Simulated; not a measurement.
Question: The polonium ion Po2+, 82 electrons, occupied as [Hg] 6p2. Calculated with a radial shooting solver on a logarithmic mesh with Libxc functionals: Dirac Kohn-Sham, PBEsol, spin-unpolarised, spherical densities, point nucleus; open shells are shared between the two j in proportion to 2j + 1. Some entries of the table are withheld. Estimate them.

orbital      occ.  eigenvalue (eV)  r(max) (bohr)  <1/r> (bohr^-1)
1s1/2           2              (1)       0.009471            105.4
2s1/2           2        -16802.68        0.05547            26.15
2p1/2           2        -16150.54        0.04041            26.08
2p3/2           4        -13694.81        0.04836            20.52
3s1/2           2        -4091.094         0.1561            9.577
3p1/2           2              (2)         0.1453            9.482
3p3/2           4              (3)         0.1613            8.024
3d3/2           4        -2764.409         0.1250            7.926
3d5/2           6        -2647.911         0.1293            7.607
4s1/2           2        -965.1069         0.3501            4.077
4p1/2           2        -836.5571         0.3472              (4)
4p3/2           4        -699.5833         0.3794              (5)
4d3/2           4        -491.0949         0.3697            3.269
4d5/2           6        -465.5431         0.3794            3.157
4f5/2           6        -194.2882         0.3323            2.836
5s1/2           2        -189.6994         0.7537            1.721
4f7/2           8        -188.3093         0.3367            2.794
5p1/2           2        -144.4185         0.7865            1.601
5p3/2           4        -117.1734         0.8620            1.416
5d3/2           4         -53.4228            (6)            1.148
5d5/2           6         -49.9488            (7)            1.106
6s1/2           2         -33.9840            (8)           0.6567
6p1/2    0.666667         -23.5973          2.008           0.5578
6p3/2     1.33333         -20.3414          2.235           0.4966

Answer: 
(1) 1s1/2 eigenvalue (eV): -93101.62
(2) 3p1/2 eigenvalue (eV): -3796.508
(3) 3p3/2 eigenvalue (eV): -3244.804
(4) 4p1/2 <1/r> (bohr^-1): 3.966
(5) 4p3/2 <1/r> (bohr^-1): 3.461
(6) 5d3/2 r(max) (bohr): 0.9815
(7) 5d5/2 r(max) (bohr): 1.011
(8) 6s1/2 r(max) (bohr): 1.761

Timing: the calculation behind this needed 0.19 s of wall time on one thread (processor not recorded).
